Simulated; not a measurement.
Total energies of C10 from the program at PBE0-D4/def2-TZVP, gas phase (1 Eh = 27.2114 eV = 2625.5 kJ/mol). The reference geometry is relaxed at PBE-D4/def2-SVP.

```xyz
10

C     1.673   -0.880    1.083
C    -0.724    1.827   -0.949
C     1.831    0.370    0.742
C    -1.419   -1.412   -0.201
C    -1.545    0.813   -1.000
C     1.538    1.530    0.219
C     0.465    1.915   -0.416
C    -0.504   -2.076    0.451
C    -1.983   -0.401   -0.805
C     0.668   -1.686    0.875
```

```
                state   geometry  energy (Eh)
     charge 0 singlet  reference   -380.33604
     charge 1 doublet  reference   -379.99272
free C atom (triplet)          –    -37.80537
```

Work out the vertical ionisation energy to the doublet.

E(charge 1 doublet) − E(charge 0 singlet) = -379.99272 − (-380.33604) = 0.34332 Eh = 9.34 eV. For comparison, −ε of the highest occupied level is 7.69 eV at this level, 1.65 eV less.

What is the binding energy per atom against free atoms?

Atoms: 10 × (-37.80537) = -378.05370 Eh. Binding: -378.05370 − (-380.33604) = 2.28234 Eh = 62.11 eV, or 6.21 eV for each of 10 atoms (no zero-point energy, no counterpoise term).

The restricted singlet is unstable towards broken spin symmetry in Hartree–Fock (as tested in another run); at PBE0-D4/def2-TZVP this wasn't settled. At PBE0-D4/def2-TZVP the charge 1 doublet is spin-contaminated (final ⟨S²⟩ up to 0.85, 0.75 for a pure state). 

The structure comes from a short search, and lower isomers may exist.

Of two timed runs behind this (PBE0-D4/def2-TZVP single point; inputs of 10 atoms), the shorter needed 9 s of wall time and the longer 66 s, on 4 threads of Arm Neoverse V2. Launch command: `dft run in.yaml --threads 4 --pin off --events-out ev --progress --plain --max-ram 8704MiB`. The hosts were shared with other jobs. The program was a development build.
